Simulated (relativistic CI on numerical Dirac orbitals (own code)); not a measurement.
**Pa67+: sensitivity of the levels to the model**

Base calculation: Dirac-Coulomb-Breit CI, orbitals from a KLI potential per configuration, QED by a radiative potential, unscaled Slater integrals.

Configurations in the expansion (outside the closed core [Ne]): 3s2 3p6 3d6, 3s2 3p5 3d7, 3s2 3p4 3d8, 3s 3p6 3d7, 3p6 3d8, 3s 3p5 3d8, 3s2 3p6 3d5 4s, 3s2 3p6 3d5 4p, 3s2 3p4 3d7 4s, 3s2 3p6 3d5 4d, 3s2 3p4 3d7 4p, 3s2 3p5 3d6 4s, 3s2 3p6 3d5 4f, 3s2 3p4 3d7 4d, 3s2 3p5 3d6 4p, 3s 3p5 3d7 4s, 3s2 3p6 3d4 4s2, 3s2 3p5 3d6 4d, 3s 3p6 3d6 4s, 3p6 3d7 4s, 3s2 3p6 3d5 5s, 3s2 3p5 3d5 4s2, 3p6 3d7 4d, 3s 3p6 3d5 4s2. Levels of other configurations are missing.

The lowest level and the first level of each name with at least 55 % of one term (blank where a level has no safe partner in the second run):

| Level | Base (eV) | Shift (eV) |
| --- | --- | --- |
| 3s2 3p6 3d6 3F_4 | 0.000 | 0.000 |
| 3s2 3p6 3d6 3P_0 | 37.801 | +0.189 |
| 3s2 3p6 3d6 3H_6 | 188.189 | -0.253 |
| 3s2 3p6 3d6 3G_5 | 188.768 | -0.175 |
| 3s2 3p6 3d6 3P_1 | 222.109 | +0.194 |
| 3s2 3p6 3d6 3F_3 | 222.734 | +0.104 |
| 3s2 3p6 3d6 5D_2 | 363.602 | -0.026 |
| 3s2 3p6 3d6 5D_0 | 366.976 | -0.214 |
| 3s2 3p6 3d6 3H_5 | 375.488 | -0.252 |
| 3s2 3p6 3d6 1I_6 | 378.853 | -0.341 |
| 3s2 3p6 3d6 1S_0 | 462.022 | +0.164 |
| 3s2 3p5 3d7 5G°_6 | 606.051 | -0.091 |
| 3s2 3p5 3d7 3P°_0 | 621.126 | +1.174 |
| 3s2 3p5 3d7 3F°_4 | 641.789 | +0.510 |
| 3s2 3p5 3d7 5G°_5 | 793.498 | +0.051 |
| 3s2 3p5 3d7 3I°_7 | 817.738 | -0.164 |

At this charge energies of transitions that change n are usually good to better than 1 %, and those within a shell (Δn = 0) to a few per cent.

Task: One thing was changed in a second run, which moved the levels as shown. Which?
A. P86 correlation estimate
B. Breit term removed
C. only the first 3 configurations
D. QED terms removed

Result: C. Only the first 3 configurations. With fewer configurations the levels that remain lose their mixing partners.

LS names give the leading component of a level, which can be under half, so a name can repeat, a term be missing and a line seem to break the LS rules.

Of two timed runs behind this, the shorter took 0.24 s of wall time and the longer 15 s, on one thread (processor not recorded).
